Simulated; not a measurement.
An input meant for the cluster Cs2Cl2⁻ (charge -1, doublet).

```yaml
crystal:
  periodic: [true, true, true]
  atoms:
    - {symbol: Cs, position_ang: [-0.869289, -1.837740, 1.084710]}
    - {symbol: Cs, position_ang: [0.869204, 1.837808, -1.084669]}
    - {symbol: Cl, position_ang: [-1.168848, -0.486560, -1.760781]}
    - {symbol: Cl, position_ang: [1.168942, 0.486492, 1.760740]}
basis:
  gaussian: {orbitals: def2-SVP}
total_charge: -1
magnetization: {spin_polarized: true, initial_magnetization: 1}
hamiltonian: {xc: {name: PBE0}}
scf: {omitted_lower_state_checks: [starts]}
output: {forces: true}
```

```sh
$ dft run in.yaml --threads 4 --pin off --events-out ev --progress --plain --max-ram 3916MiB
```

Shortened log:

```
Error: YAML parse error: error: line 2 column 3: crystal: missing field `lattice` (a structure is typed as `lattice` and `atoms`, a molecule's as `atoms` in Å alone, or read from a run's directory, `checkpoint`)
 --> <input>:2:3
1 | crystal:
2 |   periodic: [true, true, true]
3 |   atoms:
4 |     - {symbol: Cs, position_ang: [-0.869289, -1.837740, 1.084710]}
```

(1) What is wrong with this run?

## Answers

(1) The species is marked periodic without a cell. The program refused the input.

Time and hardware: the run behind this (4 atoms in its input) lasted 0.05 s of wall time on 4 threads of Arm Neoverse V1. The host was shared with other jobs. The program was a development build.
